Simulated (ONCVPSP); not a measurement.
**Building the ONCV potential for fermium (Fm) (LDA (Perdew-Wang 92), scalar-relativistic).**

ONCVPSP 4.0.1 input, shortened (lines: element, Z, core and valence counts, functional; n l f; lmax; l rc ep ncon nbas qcut; lloc lpopt rc5 dvloc0; l nproj debl; icmod fcfact rcfact), LDA (Perdew-Wang 92), scalar-relativistic:

```
  Fm 100.00   16    1  -001012      upf
    1    0    2.00
    2    0    2.00
    2    1    6.00
    3    0    2.00
    3    1    6.00
    3    2   10.00
    4    0    2.00
    4    1    6.00
    4    2   10.00
    4    3   14.00
    5    0    2.00
    5    1    6.00
    5    2   10.00
    5    3   11.00
    6    0    2.00
    6    1    6.00
    6    2    1.00
    3
    0    2.05    0.08    4    7    2.50
    1    2.20    0.11    3    7    3.70
    2    2.60    0.00    3    7    4.40
    3    2.20    0.31    4    8    4.70
    3    5    2.20    0.00
    0    1    3.60
    1    3    2.60
    2    1    3.20
    3    0    3.40
    1    0.45    0.00
```

All-electron outer shells of the reference configuration (LDA (PZ), scalar-relativistic, ld1.x):

```
shell  level (eV)  outermost node (bohr)  outermost maximum (bohr)
   6d      -14.88                   0.90                      2.03
```

(1) Does this generation succeed?

Answers

(1) No. ONCVPSP 4.0.1 stopped with "test_data: rc < rc(lloc) for l = 0. Not allowed.": the input breaks a rule of the program: no channel may have a smaller radius than the local channel.

Time and hardware: the ONCVPSP run behind this lasted 0.02 s of wall time on one thread (processor not recorded).
